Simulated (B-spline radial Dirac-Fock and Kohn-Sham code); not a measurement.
Rn⁺: non-radiative channels of the 1s vacancy

System: Rn⁺, [Xe] 4f14 5d10 6s1 6p6 (not the ground configuration).

These are calculated numbers from a radial B-spline solver; the model is a relativistic independent-particle model: LDA orbitals of the hole state, radiative multipoles to third order, Auger rates from the Coulomb interaction with a continuum orbital, Dirac-Fock energies. Kinetic energies are configuration averages from the vacuum level; the two-hole energies are estimated from single-hole states. The rates lack the Breit term, which in heavy atoms raises K-L1L1 and K-L1L2.

```tsv
transition	kinetic energy (eV)	width (meV)	share (%)
K-L1L1	61988.6	169	9.1
K-L1L2	62716.8	257	13.8
K-L2L2	63353.1	20.4	1.1
K-L1L3	65463.9	170	9.2
K-L2L3	66130.5	382	20.6
K-L3L3	68872.7	134	7.2
K-L1M1	75730.7	68.5	3.7
K-L1M2	76040.3	59.1	3.2
K-L2M1	76445.1	42.0	2.3
K-L1M3	76674.7	40.7	2.2
K-L2M3	77393.1	76.9	4.1
K-L3M1	79168.1	27.0	1.5
K-L1N1	79173.0	17.7	1.0
K-L1N2	79313.9	15.1	0.8
K-L1N3	79475.9	10.3	0.6
K-L3M2	79481.8	67.9	3.7
K-L2N1	79895.6	10.3	0.6
K-L3M3	80120.1	54.5	2.9
K-L2N3	80199.4	18.8	1.0
K-L3M4	80623.5	13.0	0.7
K-L3N2	82757.1	16.5	0.9
K-L3N3	82919.9	13.4	0.7
K-M1M2	89661.2	9.80	0.5
K-M2M3	90600.8	13.9	0.8
```

The listed channels hold 92 % of the non-radiative rate. Summed by principal shells, of 1.85 eV in all: KLL 61.0 %, KLM 26.2 %, KLN 6.6 %, KMM 2.7 %, KLO 1.4 %, KMN 1.3 %.
